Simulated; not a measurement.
The numbers below are computed, except where a source is named.
All-electron atom: Cm61+ in [Ar] 3d10 4s2 4p5. Code: a radial shooting solver on a logarithmic mesh with Libxc functionals. Model: Dirac Kohn-Sham, BLYP, spin-unpolarised, spherical densities, finite nucleus; open shells fill j = l - 1/2 first; Fermi nuclear charge, rms radius 5.8153 fm.

Radial electron density D(r) = 4 pi r^2 rho(r):

```
   r/bohr * D(r) (the largest magnitude, 184, reaches the edge; | marks zero)
0.0005213 |   *
0.0006627 |    *
0.0008358 |      *
 0.001063 |        *
 0.001351 |           *
 0.001703 |               *
 0.002165 |                    *
 0.002753 |                         *
 0.003472 |                               *
 0.004413 |                                     *
  0.00561 |                                         *
 0.007132 |                                            *
 0.008995 |                                            *
  0.01143 |                                          *
  0.01454 |                                        *
  0.01833 |                                       *
   0.0233 |                                           *
  0.02963 |                                                  *
  0.03736 |                                                      *
   0.0475 |                                                   *
  0.06038 |                                           *
  0.07614 |                                         *
   0.0968 |                                               *
   0.1231 |                                               *
   0.1552 |                                 *
   0.1973 |                  *
   0.2508 |             *
   0.3163 |         *
   0.4021 |  *
   0.5111 |*
   0.6446 *
   0.8195 *
```

D(r) has 3 maxima, at r = 0.00811, 0.0386, 0.111 bohr, and minima at 0.0171, 0.0714 bohr, inside which lie 2.11, 10.82 electrons.

The calculation behind this took 0.13 s on one thread (processor not recorded).
